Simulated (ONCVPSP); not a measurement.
PBEsol ONCV dataset for terbium, scalar-relativistic all-electron reference.

```json
{
 "Element": "Tb",
 "Generator": "ONCVPSP 4.0.1",
 "Type": "optimised norm-conserving Vanderbilt (ONCV)",
 "Functional": "PBEsol",
 "Relativity": "scalar-relativistic",
 "Frozen core": "[Kr] 4d10 4f8",
 "Valence charge": "11",
 "Reference configuration": "5s2 5p6 5d1 6s1 (charge +1)",
 "Partial waves": "5s+6s: rc 2.15 bohr, ncon 4, nbas 8, qcut 4.4 1/bohr, 3 projectors, debl 2.9 Ha; 5p: rc 0.65 bohr, ncon 4, nbas 7, qcut 11.4 1/bohr, 2 projectors, debl 1.2 Ha; 5d: rc 3.25 bohr, ncon 4, nbas 8, qcut 5.1 1/bohr, 2 projectors, debl 0.5 Ha",
 "Local potential": "polynomial inside 0.50 bohr (lpopt 5, dvloc0 6 Ha)",
 "Core correction": "polynomial model core, fcfact 0.55"
}
```

All-electron outer shells of the reference configuration (PBEsol, scalar-relativistic, ld1.x):

```json
{"shell": "5s", "level (eV)": "-57.72", "outermost node (bohr)": "0.64", "outermost maximum (bohr)": "1.18"}
{"shell": "5p", "level (eV)": "-34.31", "outermost node (bohr)": "0.69", "outermost maximum (bohr)": "1.33"}
{"shell": "4f", "level (eV)": "-15.42", "outermost node (bohr)": "–", "outermost maximum (bohr)": "0.55"}
{"shell": "6s", "level (eV)": "-9.42", "outermost node (bohr)": "1.57", "outermost maximum (bohr)": "3.16"}
{"shell": "5d", "level (eV)": "-8.37", "outermost node (bohr)": "0.77", "outermost maximum (bohr)": "1.89"}
```

Q: Does this generation succeed?

A: No. ONCVPSP 4.0.1 stopped with "oncvpsp: lschvkbb ERROR 2 1 100": the bound-state solver with the separable projectors failed. The 5p radius of 0.65 bohr lies inside the outermost node of the all-electron wave at 0.69 bohr.

Cost: the ONCVPSP run behind this lasted 1.7 s of wall time on one thread (processor not recorded).
